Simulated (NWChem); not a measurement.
```csv
,SMILES,formula,geometry optimised at
A,[OH][AlH][GeH3],AlGeH5O,PBE0/def2-SVP
B,C=C1C=CN=C1,C5H5N,B3LYP/6-31G* (spherical d)
C,[F][Be][I],BeIF,PBE0/def2-SVP
D,C=C/C=N/C=O,C4H5NO,PBE0/def2-SVP
```

Task: Rank by dipole moment, lowest first, as NWChem gives it at BLYP/def2-SVP; def2 core potentials past Kr. Flexible species stand in one conformer each, which need not be the lowest.

Result: C (0.63 D), A (1.65 D), B (2.72 D), D (3.14 D)
